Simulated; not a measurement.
Reaction (formal exchange of groups at the Sb–Cl bond): `[SiH3][Sb]([Cl])[Cl]` + `OC(O)(F)[SiH3]` → `[SiH3][Sb]([SiH3])[Cl]` + `OC(O)(F)Cl`

Program: an electronic-structure code. Geometries: PBE0-D4/def2-TZVP. ΔE: electronic, gas phase. CCSD(T)/CBS is the MP2 limit (def2-TZVPP, def2-QZVPP) plus CCSD(T) − MP2 in def2-TZVPP, frozen cores. Functionals use def2-TZVPP. Elements past krypton have def2 core potentials. For Sb outer-core shells are correlated without core-valence functions, which leaves a few kJ/mol of doubt a bond. Each species was taken in one conformer, which may not be the lowest.

`[SiH3][Sb]([Cl])[Cl]`:

```xyz
7

Si   -0.344    0.223   -0.943
Sb   -0.482   -0.844    1.421
Cl    0.138    1.185    2.445
Cl    1.657   -1.805    1.185
H    -1.474    1.175   -1.101
H    -0.454   -0.855   -1.960
H     0.959    0.922   -1.047
```

`OC(O)(F)[SiH3]`:

Cartesian coordinates in Å:
```
O 0.682 1.341 0.567
C 0.617 0.061 0.076
O 0.923 -0.886 1.049
F 1.607 -0.120 -0.861
Si -1.099 -0.207 -0.760
H 1.542 1.448 0.999
H 0.294 -0.779 1.771
H -1.075 -1.531 -1.425
H -1.371 0.875 -1.735
H -2.120 -0.201 0.321
```

`[SiH3][Sb]([SiH3])[Cl]`:

```xyz
10

Si    1.373    0.188   -1.215
Sb    0.361    1.402    0.823
Si   -1.684   -0.167    0.729
Cl    1.509    0.012    2.375
H     2.806    0.557   -1.335
H     1.238   -1.283   -1.067
H     0.646    0.643   -2.431
H    -1.256   -1.572    0.516
H    -2.440   -0.053    2.002
H    -2.553    0.273   -0.397
```

`OC(O)(F)Cl`:

Cartesian coordinates in Å:
```
O -0.475 0.447 1.021
C -0.070 0.190 -0.254
O 0.435 -1.061 -0.436
F -1.159 0.381 -1.018
Cl 1.202 1.324 -0.794
H 0.297 0.404 1.596
H -0.230 -1.685 -0.116
```

| level | ΔE (kJ/mol) |
| --- | --- |
| r2SCAN | 58.4 |
| MP2/def2-TZVPP | 54.1 |

(1) What does CCSD(T)/CBS give? (An estimate is asked.)

Largest T1 diagnostic among the species: 0.013.

Results:

(1) The program gave: +63.4 kJ/mol. The listed levels differ from it by -5.0, -9.3 kJ/mol.

In def2-TZVPP, CCSD(T) changes the Hartree–Fock value by −14.1 kJ/mol (the triples alone add −2.3 kJ/mol) and MP2 changes it by −15.2 kJ/mol. From PBE to PBE0 (25 % exact exchange), in def2-TZVPP and without D4, ΔE moves by −5.0 kJ/mol.

CCSD(T)/CBS has its own doubt, a few kJ/mol and more with outer-core shells, so smaller differences from it don't rank the levels.

Wall-clock times of runs on species here (7 to 10 atoms): PBE0-D4/def2-TZVPP single point (4 runs), 2.2 to 7.5 s each on 2 to 4 threads; CCSD(T)/def2-QZVPP single point, 19 s on one NVIDIA H100 GPU, with 2 threads; MP2/def2-QZVPP single point (3 runs), 15 to 28 s each on 2 to 4 threads; PBE0-D4/def2-TZVP relaxation (4 runs), 20 to 76 s each on 2 to 4 threads; CCSD(T)/def2-TZVPP single point (4 runs), 11 s to 4.7 min each on 2 to 4 threads, plus one NVIDIA H100 GPU for one of the runs; PBE0-D4/def2-TZVP vibrational analysis (3 runs), 1.9 to 7 min each on 2 to 4 threads. They ran on Arm Neoverse V1 or Arm Neoverse V2 (where recorded). Some hosts and some GPUs were shared with other jobs. The program was a development build.
